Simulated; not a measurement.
The cluster Si₃N₅⁻. Total charge -1; singlet. Geometry PBE0-D4/def2-SVPD.

Cartesian coordinates in Å:
```
Si 1.452 -1.394 1.656
Si -0.052 -0.274 0.069
Si -1.328 2.658 0.021
N 0.193 -1.443 -1.240
N 0.759 -2.462 -0.736
N 1.593 -2.365 0.251
N -0.634 1.212 -0.287
N -1.983 4.070 0.266
```

The restricted singlet is unstable towards broken spin symmetry in Hartree–Fock (as tested in another run); at PBE-D4/def2-TZVPD, BLYP-D4/def2-TZVPD, PBE0-D4/def2-TZVPD, r2SCAN0-D4/def2-TZVPD and others this wasn't settled. Another isomer (singlet) lies 1.79 eV lower at PBE0-D4/def2-TZVPD; other spin states weren't run for this one.

Q: Estimate the orbital energies around the gap (eV) with PBE-D4/def2-TZVPD, BLYP-D4/def2-TZVPD, PBE0-D4/def2-TZVPD, r2SCAN0-D4/def2-TZVPD, ωB97M-V/def2-TZVPD.

A: 
```csv
orbital,PBE-D4/def2-TZVPD,BLYP-D4/def2-TZVPD,PBE0-D4/def2-TZVPD,r2SCAN0-D4/def2-TZVPD,ωB97M-V/def2-TZVPD
HOMO−9,-5.88,-5.72,-7.38,-7.63,-9.77
HOMO−8,-4.49,-4.28,-5.88,-6.13,-8.28
HOMO−7,-4.27,-4.06,-5.61,-5.85,-7.96
HOMO−6,-3.62,-3.43,-4.82,-5.01,-6.99
HOMO−5,-3.35,-3.17,-4.52,-4.70,-6.65
HOMO−4,-2.82,-2.67,-4.05,-4.23,-6.27
HOMO−3,-2.48,-2.33,-3.69,-3.83,-5.87
HOMO−2,-2.04,-1.86,-3.09,-3.24,-5.22
HOMO−1,-1.93,-1.74,-2.93,-3.08,-5.02
HOMO,-1.43,-1.25,-2.46,-2.60,-4.44
LUMO,-0.60,-0.41,0.03,0.00,1.94
LUMO+1,0.82,0.93,1.61,1.70,3.00
LUMO+2,1.45,1.58,2.16,2.25,3.78
LUMO+3,1.69,1.82,2.56,2.68,3.87
LUMO+4,2.35,2.47,3.01,3.18,4.27
LUMO+5,2.96,3.04,3.53,3.90,4.43
```

Wall times with 8 atoms in the input: PBE-D4/def2-TZVPD single point, 5 s; BLYP-D4/def2-TZVPD single point, 5 s; PBE0-D4/def2-TZVPD single point, 10 s; r2SCAN0-D4/def2-TZVPD single point, 12 s; wB97M-V/def2-TZVPD single point, 23 s. They ran on 4 threads of Arm Neoverse V1. Each time covers all that its run computed. The hosts were shared with other jobs. The program was a development build.
